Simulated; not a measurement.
Computed with an electronic-structure code on PBE0-D4/def2-TZVP structures; ΔE is electronic, products minus reactants. CBS: MP2 limit from def2 TZ/QZ plus the TZ coupled-cluster correction, frozen cores. Functionals use def2-TZVPP. Each species was taken in one conformer, which may not be the lowest.

Consider the ligand exchange at a B–O bond: `BO[SiH2]B` + `[CH3][AlH][OH]` → `B[O][AlH][CH3]` + `B[SiH2]O`.

```json
{"level": "BLYP-D4", "ΔE (kJ/mol)": "-1.7", "difference from CCSD(T)/CBS": "-1.7"}
{"level": "B97M-V", "ΔE (kJ/mol)": "-3.8", "difference from CCSD(T)/CBS": "-3.8"}
{"level": "r2SCANh-D4", "ΔE (kJ/mol)": "-3.2", "difference from CCSD(T)/CBS": "-3.2"}
{"level": "BHLYP-D4", "ΔE (kJ/mol)": "-3.0", "difference from CCSD(T)/CBS": "-3.0"}
{"level": "CAM-B3LYP-D4", "ΔE (kJ/mol)": "-2.2", "difference from CCSD(T)/CBS": "-2.2"}
{"level": "revPBE", "ΔE (kJ/mol)": "-3.5", "difference from CCSD(T)/CBS": "-3.5"}
{"level": "BLYP", "ΔE (kJ/mol)": "-3.5", "difference from CCSD(T)/CBS": "-3.5"}
{"level": "r2SCAN", "ΔE (kJ/mol)": "-3.3", "difference from CCSD(T)/CBS": "-3.3"}
{"level": "r2SCAN0", "ΔE (kJ/mol)": "-3.6", "difference from CCSD(T)/CBS": "-3.6"}
{"level": "BHLYP", "ΔE (kJ/mol)": "-4.0", "difference from CCSD(T)/CBS": "-4.0"}
{"level": "CAM-B3LYP", "ΔE (kJ/mol)": "-2.9", "difference from CCSD(T)/CBS": "-2.9"}
{"level": "RPA@PBE/def2-TZVPP", "ΔE (kJ/mol)": "1.1", "difference from CCSD(T)/CBS": "1.1"}
{"level": "CCSD/def2-SVP", "ΔE (kJ/mol)": "-1.4", "difference from CCSD(T)/CBS": "-1.4"}
{"level": "HF/def2-TZVPP", "ΔE (kJ/mol)": "-5.0", "difference from CCSD(T)/CBS": "-5.0"}
{"level": "CCSD(T)/def2-TZVPP", "ΔE (kJ/mol)": "0.0", "difference from CCSD(T)/CBS": "0.0"}
{"level": "HF/def2-QZVPP", "ΔE (kJ/mol)": "-4.8", "difference from CCSD(T)/CBS": "-4.8"}
{"level": "CCSD(T)/CBS", "ΔE (kJ/mol)": "0.0", "difference from CCSD(T)/CBS": "0"}
```

Largest T1 diagnostic among the species: 0.013.

In def2-TZVPP, CCSD(T) changes the Hartree–Fock value by +5.0 kJ/mol (the triples alone add +0.7 kJ/mol) and MP2 changes it by +5.5 kJ/mol. Leaving LDA and LC-ωPBE aside and taking each functional with its dispersion term where it has one, the values, not all of them listed here, spread over 2.7 kJ/mol, from B97M-V to ωB97X-V.

CCSD(T)/CBS has its own doubt, a few kJ/mol and more with outer-core shells, so smaller differences from it don't rank the levels.

Wall times of runs on species here (8 to 10 atoms): CCSD(T)/def2-SVP single point (4 runs), 1.2 to 3.1 s each; PBE0-D4/def2-TZVPP single point (4 runs), 2 to 3.4 s each; CAM-B3LYP-D4/def2-TZVPP single point (4 runs), 2.1 to 3.9 s each; wB97X-V/def2-TZVPP single point (4 runs), 5.5 to 10 s each; MP2/def2-QZVPP single point (4 runs), 10 to 24 s each; PBE0-D4/def2-TZVP vibrational analysis (4 runs), 49 s to 2.2 min each. They ran on 2 threads of Arm Neoverse V1 or Arm Neoverse V2 (where recorded). Some hosts were shared, so the times are rough. The program was a development build.
